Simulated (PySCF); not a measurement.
Field gradients from PBE0/pcSseg-1 densities (PySCF, non-relativistic) at GFN2-xTB geometries, isolated species, one conformer each; χzz is the principal value of largest magnitude, with Q(14N) = 0.02044 b, Q(17O) = −0.0256 b. GFN2-xTB bond lengths can be off by several hundredths of an ångström, more for odd bonds, and the gradients follow them. These gradients aren't converged with respect to the basis.

(1) Rank these 14N sites by the size of the quadrupole coupling, smallest first.
A. N5 (nitrogen bridging silicon atoms) in `[CH3:1][P:2]([CH3:3])(=[NH:4])[N:5]([SiH3:6])[SiH3:7]`
B. The pyrrole-type nitrogen of `Cn1ccc(O[SiH3])c1`
C. The imine nitrogen of `C=C([SiH3])/C=N\C(C)=O`
D. The amide nitrogen of `C#C[SiH2]CNC(C)=O`
E. The silicon-bound nitrogen of `C[SiH2]N1CCCC1`
F. The nitrogen bound to a thiocarbonyl carbon of `CC(=S)NC(C)(C)C`

(2) These 17O couplings (χzz in MHz, η) are listed in rising order: (-9.101, 0.40); (7.909, 0.32); (9.903, 0.47); (10.87, 0.18). Assign them to: the silanol oxygen of `C#C[Si@@]1(O)CCCN1`; the amide oxygen of `C#C[SiH2]CNC(C)=O`; the carbonyl oxygen of `C=C([SiH3])/C=N\C(C)=O`; the carbonyl oxygen of `CC[C@@H]1[C@@H](C(=O)Cl)C[C@@H]1C`.

## Answers

(1) B (3.223 MHz), A (3.369 MHz), F (3.989 MHz), C (4.331 MHz), D (4.526 MHz), E (5.657 MHz).

(2) -9.101 MHz, η 0.40: the silanol oxygen of `C#C[Si@@]1(O)CCCN1`; 7.909 MHz, η 0.32: the amide oxygen of `C#C[SiH2]CNC(C)=O`; 9.903 MHz, η 0.47: the carbonyl oxygen of `CC[C@@H]1[C@@H](C(=O)Cl)C[C@@H]1C`; 10.87 MHz, η 0.18: the carbonyl oxygen of `C=C([SiH3])/C=N\C(C)=O`.

All sites together:

```tsv
nucleus	site	Vzz (au)	η	χzz (MHz)
14N	the pyrrole-type nitrogen of Cn1ccc(O[SiH3])c1	-0.671	0.27	-3.223
14N	the amide nitrogen of C#C[SiH2]CNC(C)=O	-0.942	0.08	-4.526
14N	the nitrogen bound to a thiocarbonyl carbon of CC(=S)NC(C)(C)C	-0.830	0.03	-3.989
14N	the imine nitrogen of C=C([SiH3])/C=N\C(C)=O	-0.902	0.29	-4.331
14N	N5 (nitrogen bridging silicon atoms) in [CH3:1][P:2]([CH3:3])(=[NH:4])[N:5]([SiH3:6])[SiH3:7]	-0.701	0.29	-3.369
14N	the silicon-bound nitrogen of C[SiH2]N1CCCC1	-1.178	0.39	-5.657
17O	the silanol oxygen of C#C[Si@@]1(O)CCCN1	1.513	0.40	-9.101
17O	the amide oxygen of C#C[SiH2]CNC(C)=O	-1.315	0.32	7.909
17O	the carbonyl oxygen of C=C([SiH3])/C=N\C(C)=O	-1.807	0.18	10.87
17O	the carbonyl oxygen of CC[C@@H]1[C@@H](C(=O)Cl)C[C@@H]1C	-1.646	0.47	9.903
```

Run times: 8 timed runs behind this (PBE0/pcSseg-1 NMR shielding; inputs of 17 to 23 atoms) took 28 to 75 s of wall time each (median 51 s), on one thread of various Arm Neoverse and Intel Xeon processors (where recorded). Some hosts were shared with other jobs, which can slow a run.
